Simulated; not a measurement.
Species: a nucleus of charge 107.8 with 107 electrons. Configuration: [Rn] 5f14 6d5 7s2.

Method: scalar-relativistic Kohn-Sham, PBE, spin-polarised, spherical densities, point nucleus; open shells are filled with parallel spins first (spin-orbit coupling, left out, can overturn this in heavy ions); computed with a radial shooting solver on a logarithmic mesh with Libxc functionals.

Energy parts (eV):
| part | energy |
|---|---|
| total | -1154089.05 |
| kinetic | 1499464.87 |
| electron-nucleus | -3051125.38 |
| Hartree | 414860.55 |
| exchange-correlation | -17289.08 |

Orbitals (lengths in bohr, moments of r in powers of bohr):
| orbital | occ. | eigenvalue (eV) | <r^4> | <1/r> |
|---|---|---|---|---|
| 1s up | 1 | -174287.1 | 7.786e-08 | 173.1 |
| 1s down | 1 | -174287.1 | 7.786e-08 | 173.1 |
| 2s up | 1 | -34830.03 | 9.747e-06 | 40.73 |
| 2s down | 1 | -34829.90 | 9.747e-06 | 40.73 |
| 2p up | 3 | -26705.89 | 0.00001118 | 29.76 |
| 2p down | 3 | -26705.77 | 0.00001118 | 29.76 |
| 3s up | 1 | -9229.383 | 0.0003461 | 14.59 |
| 3s down | 1 | -9229.341 | 0.0003461 | 14.59 |
| 3p up | 3 | -7053.021 | 0.0004923 | 11.62 |
| 3p down | 3 | -7052.977 | 0.0004923 | 11.62 |
| 3d up | 5 | -5654.839 | 0.0003928 | 10.53 |
| 3d down | 5 | -5654.752 | 0.0003928 | 10.53 |
| 4s up | 1 | -2578.196 | 0.006534 | 6.376 |
| 4s down | 1 | -2578.092 | 0.006534 | 6.376 |
| 4p up | 3 | -1874.526 | 0.01030 | 5.252 |
| 4p down | 3 | -1874.434 | 0.01030 | 5.252 |
| 4d up | 5 | -1341.865 | 0.01255 | 4.713 |
| 4d down | 5 | -1341.754 | 0.01255 | 4.713 |
| 4f up | 7 | -831.3819 | 0.01178 | 4.363 |
| 4f down | 7 | -831.2764 | 0.01178 | 4.363 |
| 5s up | 1 | -643.5701 | 0.09826 | 2.994 |
| 5s down | 1 | -643.3135 | 0.09828 | 2.994 |
| 5p up | 3 | -412.9921 | 0.1773 | 2.468 |
| 5p down | 3 | -412.7738 | 0.1772 | 2.468 |
| 5d up | 5 | -223.1196 | 0.3176 | 2.095 |
| 5d down | 5 | -222.9089 | 0.3162 | 2.096 |
| 5f up | 7 | -49.2094 | 1.069 | 1.613 |
| 5f down | 7 | -48.6654 | 1.017 | 1.622 |
| 6s up | 1 | -112.0846 | 1.978 | 1.315 |
| 6s down | 1 | -110.9467 | 1.922 | 1.325 |
| 6p up | 3 | -54.8074 | 5.365 | 0.9996 |
| 6p down | 3 | -52.5568 | 5.182 | 1.012 |
| 6d up | 5 | -13.0341 | 35.82 | 0.6472 |
| 6d down | 0 | -10.1301 | 45.29 | 0.6356 |
| 7s up | 1 | -14.8090 | 86.44 | 0.4869 |
| 7s down | 1 | -12.4512 | 107.7 | 0.4639 |

The highest occupied level is 7s down at -12.451 eV. Spin moment in Bohr magnetons: 5. Summed over all electrons, <r^2> = 73.36 bohr^2, which gives a Langevin (diamagnetic) susceptibility term of -58.1 x 10^-6 cm^3/mol. The density falls to 0.001 e/bohr^3 at r = 4.36 bohr.

Time and hardware: the calculation behind this took 0.42 s on one thread (processor not recorded).
